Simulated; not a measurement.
Program: an electronic-structure code.

Input file:

```yaml
crystal:
  lattice:
    - [8.258241, 0.0, 0.0]
    - [0.0, 8.258241, 0.0]
    - [0.0, 0.0, 8.258241]
  atoms:
    - { symbol: C, position: [0.10036645, 0.79828036, 0.36220933] }
    - { symbol: C, position: [0.06757359, 0.78267165, 0.22171781] }
    - { symbol: H, position: [0.04135741, 0.75218719, 0.10309358] }
    - { symbol: H, position: [0.12944081, 0.80267904, 0.48266936] }
    - { symbol: C, position: [0.78073932, 0.02189034, 0.86807872] }
    - { symbol: C, position: [0.88038763, 0.1295138, 0.88741221] }
    - { symbol: H, position: [0.94826851, 0.23868227, 0.91220013] }
    - { symbol: H, position: [0.72451742, -0.08853656, 0.83091643] }
    - { symbol: C, position: [0.27388765, -0.00185795, 0.80216152] }
    - { symbol: C, position: [0.32491589, 0.05157181, 0.67275624] }
    - { symbol: H, position: [0.36918965, 0.10896206, 0.55813552] }
    - { symbol: H, position: [0.20983246, -0.06714559, 0.89450242] }
    - { symbol: C, position: [0.21641116, 0.42217677, 0.09605769] }
    - { symbol: C, position: [0.26324548, 0.43092247, -0.04334559] }
    - { symbol: H, position: [0.29959812, 0.43515354, -0.1638258] }
    - { symbol: H, position: [0.17782978, 0.47179225, 0.2131182] }
    - { symbol: O, position: [0.77146468, 0.10133256, 0.39532127] }
    - { symbol: C, position: [0.87938238, 0.11797792, 0.48291692] }
    - { symbol: O, position: [0.40119779, 0.03150123, 0.13273897] }
    - { symbol: C, position: [0.35727648, 0.10116023, 0.24280783] }
    - { symbol: O, position: [-0.02978573, 0.50195762, 0.63067821] }
    - { symbol: C, position: [0.10105983, 0.52749475, 0.60218381] }
    - { symbol: O, position: [0.68804131, 0.54245371, 0.19401304] }
    - { symbol: C, position: [0.76493387, 0.50193999, 0.09054746] }
basis:
  ecutwfc: 420.0
kpoints:
  mp_grid: { grid: [1, 1, 1] }
hamiltonian:
  xc: pbe
  dispersion: d3bj
scf:
  occupations: { method: fermi_dirac, width: 0.02 }
  lower_state_search: "off"
  max_iter: 61
md:
  timestep: 0.75
  n_steps: 25
  ensemble: nvt
  temperature: 500.0
  initial_velocities: maxwell_boltzmann
  seed: 926278
```

Run as:

```bash
$ dft run input.yaml --threads 1 --pin off --max-ram 3072MiB --backend cpu --events-out ev --progress --plain --runs-dir out
```

**Question.** Does this input run?

**Answer.** The input was rejected before any iteration.

```
Error: YAML parse error: error: line 45 column 13: unknown variant `nvt`, expected one of nve, nve_milne, nvt_langevin, nvt_nose_hoover, npt_langevin
  --> <input>:45:13
   |
43 |   timestep: 0.75
44 |   n_steps: 25
45 |   ensemble: nvt
   |             ^ unknown variant `nvt`, expected one of nve, nve_milne, nvt_langevin, nvt_nose_hoover, npt_langevin
46 |   temperature: 500.0
47 |   initial_velocities: maxwell_boltzmann
```

Time and hardware: the PBE-D3(BJ) dynamics run behind this (24 atoms in its input) lasted 0.17 s of wall time on one thread of Intel Xeon at 2.5 GHz (Skylake/Cascade Lake). The host was shared, and the program was a development build.
